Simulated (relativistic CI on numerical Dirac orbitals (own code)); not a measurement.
Computed by Dirac-Coulomb-Breit CI, orbitals from a KLI potential per configuration, QED by a radiative potential, unscaled Slater integrals (own radial code, finite nucleus).

The strongest absorption lines from the ground level of an ion, among the configurations computed and to levels below about 858 eV (vacuum wavelength in nm, gf): 2.1361 (0.83), 2.1618 (3.2), 2.4467 (3.9), 2.4489 (2.9), 2.4499 (6.3), 2.8149 (1.4), 5.0197 (5.8), 5.1043 (2.8).

Problem. Which ion is it?
A. Mc⁴⁸⁺
B. Bh⁴⁰⁺
C. Mc⁵⁰⁺
D. Mc⁴⁶⁺

Solution. A. Mc⁴⁸⁺ has 67 electrons and the ground level 4f14.5s2.5p5 2P°_3/2; the strongest line goes to 4f14.5s2.5p4.5d 2D_5/2. The pattern of lines fixes the number of electrons, and along that sequence the line energies rise steadily with the charge (about as its square where n changes within one kind of shell, about linearly where n is kept but much faster in heavy ions where fine structure, which grows about as Z⁴, sets the gap, and irregularly where shells cross), which fixes Z. Configurations outside the model, such as inner-shell arrays, can give stronger lines. At this charge energies of transitions that change n are usually good to better than 1 %, and those within a shell (Δn = 0) to a few per cent.

LS names give the leading component of a level, which can be under half, so a name can repeat, a term be missing and a line seem to break the LS rules.

Run time: the calculation behind this took 1.6 s of wall time on one thread of Arm Neoverse N1. The host was shared, so the time is rough.
